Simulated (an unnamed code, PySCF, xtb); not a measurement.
Gas-phase reaction R1 + R2 → P1, each structure at its B3LYP-D3(BJ)/def2-SVP stationary point, reached from a drawn start (curvature not checked).
R1: CH6O4Si (SMILES OC[Si](O)(O)O), charge 0, multiplicity 1.
P1, CH8O5Si (SMILES O.OC[Si](O)(O)O) (charge 0, multiplicity 1):
```xyz
15

O     -1.1231     1.2821     0.9260
C     -1.1057     0.8741    -0.4439
Si     0.5551     0.0504    -0.7888
O      0.3702    -1.5947    -0.5096
O      1.5869     0.7714     0.2950
O      1.1950     0.1420    -2.3162
H     -1.1461     0.4563     1.4577
H     -1.2039     1.7831    -1.0621
H     -1.9680     0.2311    -0.7052
H      1.0219    -2.1749    -0.9232
H      1.0412     1.3039     0.9022
H      1.7698     0.8978    -2.4861
O     -0.7013    -1.2246     1.9981
H      0.1278    -1.1399     2.4899
H     -0.4199    -1.6579     1.1661
```
R2, H2O (SMILES O) (charge 0, multiplicity 1, Z-matrix in Å and degrees):
```
O
H 1 0.9667
H 1 0.9667 2 103.09
```

| level | reaction energy (kJ/mol) | minus MP2/CBS(aug-cc-pV(T+d)Z, aug-cc-pV(Q+d)Z) + ΔCCSD(T)/aug-cc-pV(D+d)Z |
|---|---|---|
| GFN1-xTB | -27.5 | 11.6 |
| GFN2-xTB | -34.0 | 5.1 |
| HF/aug-cc-pV(D+d)Z | -14.3 | 24.8 |
| HF/aug-cc-pV(T+d)Z | -9.4 | 29.7 |
| HF/aug-cc-pV(Q+d)Z | -8.6 | 30.5 |
| SVWN5/def2-TZVPPD | -72.5 | -33.4 |
| PBE/def2-TZVPPD | -36.5 | 2.6 |
| PBE-D3(BJ)/def2-TZVPPD | -44.2 | -5.0 |
| PBE-D4/def2-TZVPPD | -43.8 | -4.7 |
| BLYP/def2-TZVPPD | -24.4 | 14.7 |
| BLYP-D3(BJ)/def2-TZVPPD | -39.6 | -0.5 |
| BLYP-D4/def2-TZVPPD | -39.5 | -0.3 |
| r2SCAN/def2-TZVPPD | -41.0 | -1.9 |
| r2SCAN-D3(BJ)/def2-TZVPPD | -43.5 | -4.4 |
| r2SCAN-D4/def2-TZVPPD | -43.2 | -4.1 |
| B3LYP/def2-TZVPPD | -27.7 | 11.4 |
| B3LYP-D3(BJ)/def2-TZVPPD | -40.1 | -1.0 |
| B3LYP-D4/def2-TZVPPD | -39.1 | 0.1 |
| PBE0/def2-TZVPPD | -34.5 | 4.6 |
| PBE0-D3(BJ)/def2-TZVPPD | -41.3 | -2.2 |
| PBE0-D4/def2-TZVPPD | -40.9 | -1.8 |
| M06-2X/def2-TZVPPD | -42.1 | -3.0 |
| wB97X-V/def2-TZVPPD | -38.0 | 1.1 |
| wB97M-V/def2-TZVPPD | -39.2 | 0.0 |
| MP2/aug-cc-pV(D+d)Z | -43.4 | -4.3 |
| MP2/aug-cc-pV(T+d)Z | -40.7 | -1.5 |
| MP2/aug-cc-pV(Q+d)Z | -39.1 | 0.0 |
| MP2/CBS(aug-cc-pV(T+d)Z, aug-cc-pV(Q+d)Z) | -38.6 | 0.5 |
| SCS-MP2/aug-cc-pV(D+d)Z | -37.1 | 2.1 |
| SCS-MP2/aug-cc-pV(T+d)Z | -34.1 | 5.0 |
| SCS-MP2/aug-cc-pV(Q+d)Z | -32.3 | 6.8 |
| CCSD/aug-cc-pV(D+d)Z | -38.7 | 0.5 |
| CCSD(T)/aug-cc-pV(D+d)Z | -43.9 | -4.8 |
| MP2/CBS(aug-cc-pV(T+d)Z, aug-cc-pV(Q+d)Z) + ΔCCSD(T)/aug-cc-pV(D+d)Z | -39.1 | 0.0 |

 The comparison column counts from a level with limits of its own.

P less R. No zero-point or thermal terms. One arrangement of each flexible species, with no search for the lowest. No counterpoise correction.

Frozen-core correlation throughout. CBS(a, b) extrapolates the correlation energy as X⁻³ and adds the Hartree–Fock energy of set b.

Programs: unnamed code; PySCF for M06-2X and the D3/D4 terms; xtb for the GFN methods. No computed number here is a measurement.
